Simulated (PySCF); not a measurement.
CH₄AlClOS. Atoms are numbered in the order given.

```xyz
9

Al    -0.2935    -0.3900     0.0000
Cl     0.5054    -2.3352     0.0000
O     -1.9685    -0.1084     0.0000
H     -2.6642    -0.7714     0.0000
S      1.0198     1.3270     0.0000
C     -0.2202     2.7034     0.0000
H     -1.2493     2.3227     0.0000
H     -0.0548     3.3161    -0.8963
H     -0.0548     3.3161     0.8963
```

Geometry optimised at B3LYP-D3(BJ)/def2-SVP. The structure was generated by enumeration; whether it is a known compound was not checked. One conformer was computed; it need not be the lowest.

The numbers are results of CAM-B3LYP/def2-TZVP run with PySCF, not measurements.

Atomic charges (e):

```json
[
 {"atom": "Al1", "Mulliken": "0.55", "IAO": "1.05", "meta-Löwdin": "0.94"},
 {"atom": "Cl2", "Mulliken": "-0.24", "IAO": "-0.36", "meta-Löwdin": "-0.33"},
 {"atom": "O3", "Mulliken": "-0.54", "IAO": "(withheld)", "meta-Löwdin": "-0.78"},
 {"atom": "H4", "Mulliken": "0.32", "IAO": "0.37", "meta-Löwdin": "0.36"},
 {"atom": "S5", "Mulliken": "-0.19", "IAO": "(withheld)", "meta-Löwdin": "-0.21"},
 {"atom": "C6", "Mulliken": "-0.34", "IAO": "-0.48", "meta-Löwdin": "-0.37"},
 {"atom": "H7", "Mulliken": "0.16", "IAO": "(withheld)", "meta-Löwdin": "0.14"},
 {"atom": "H8", "Mulliken": "0.14", "IAO": "(withheld)", "meta-Löwdin": "0.13"},
 {"atom": "H9", "Mulliken": "0.14", "IAO": "(withheld)", "meta-Löwdin": "0.13"}
]
```

### Question
Complete the blanks. (Estimate from the structure and the level; the computed values follow.)

### Answer

- O3, IAO: -0.83
- S5, IAO: -0.23
- H7, IAO: 0.16
- H8, IAO: 0.16
- H9, IAO: 0.16
